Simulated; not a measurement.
Reactions of C4H8S, SMILES `C=CSCC`.

Program: an electronic-structure code. Geometries: PBE0-D4/def2-TZVP. ΔE: electronic, gas phase. CBS: MP2 limit from def2 TZ/QZ plus the TZ coupled-cluster correction, frozen cores. This one scheme is used for every species. Functionals use def2-TZVPP. Elements past krypton have def2 core potentials. For In outer-core shells are correlated without core-valence functions, which leaves a few kJ/mol of doubt a bond. Each species was taken in one conformer, which may not be the lowest.

| reaction | ωB97X-V (kcal/mol) | CCSD(T)/CBS(def2) (kcal/mol) |
| --- | --- | --- |
| `C=CSCC` + `O[Si](O)(O)S` → `CCS[Si](O)(O)O` + `C=CS` | 2.9 | 3.2 |
| `C=CSCC` + `NN` → `CCNN` + `C=CS` | 4.4 | 5.4 |
| `C=CSCC` + `[OH][InH2]` → `C=C[O][InH2]` + `CCS` | 4.2 | 6.1 |
| `C=CSCC` + `O[SiH](Cl)Cl` → `CO[SiH](Cl)Cl` + `C=CSC` | 12.7 | 14.5 |
| `C=CSCC` + `C[SiH2]O` → `C=CO[SiH2]C` + `CCS` | 6.3 | 8.5 |
| `C=CSCC` + `CCS` → `CCSC` + `C=CSC` | 2.7 | 3.1 |

Largest T1 diagnostic: 0.017, for `[OH][InH2]`.

Wall-clock times of runs on species here: PBE0-D4/def2-TZVP vibrational analysis (11 runs), 9 s to 3.1 min each. They ran on 2 to 4 threads of various AMD EPYC, Arm Neoverse and Intel Xeon processors (where recorded), plus one NVIDIA H100 GPU for one of the runs. Some shared hosts and GPUs; development build.
